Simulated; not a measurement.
The gradient vanishes at this geometry of C2H6F2Si (drawn as C[SiH2]C(F)F) (point group Cs).

```xyz
11

C     -0.8842     0.5798     1.2550
Si     0.6798     0.2494     0.2501
C      0.2240    -0.7439    -1.3617
F      0.5916    -0.0401    -2.4982
F      0.8884    -1.9602    -1.3988
H     -0.8139     0.1298     2.2543
H     -1.7709     0.1572     0.7605
H     -1.0538     1.6577     1.3786
H      1.6609    -0.5799     1.0123
H      1.3328     1.5192    -0.1885
H     -0.8545    -0.9692    -1.4640
```
Charge 0, spin multiplicity 1.

Minimum or saddle, according to PBE-D3(BJ)/def2-TZVP, restricted as run?

Saddle of order 2, 158i, 62i cm⁻¹. Harmonic wavenumbers (cm⁻¹): 158i, 62i, 170, 225, 313, 488, 516, 632, 651, 691, 747, 829, 848, 912, 978, 1060, 1242, 1280, 1302, 1411, 1414, 2172, 2182, 2931, 2984, 3059, 3071. The lowest imaginary mode moves mainly H6, H8, H7. Stepping along it and relaxing lowers the energy by 3.17 kcal/mol: the bonds are kept (that point against this one: another conformation, C–Si–C–F torsions 58/176° against 120/121°), and the point group is then C1 (minimum). The finite-difference Hessian keeps the D3 coordination weights fixed. Another start of this set ends 0.42 kcal/mol lower than the final point (same bonds; that end against this one: another conformation, C–Si–C–F torsions 59° against 58/176°; Cs).
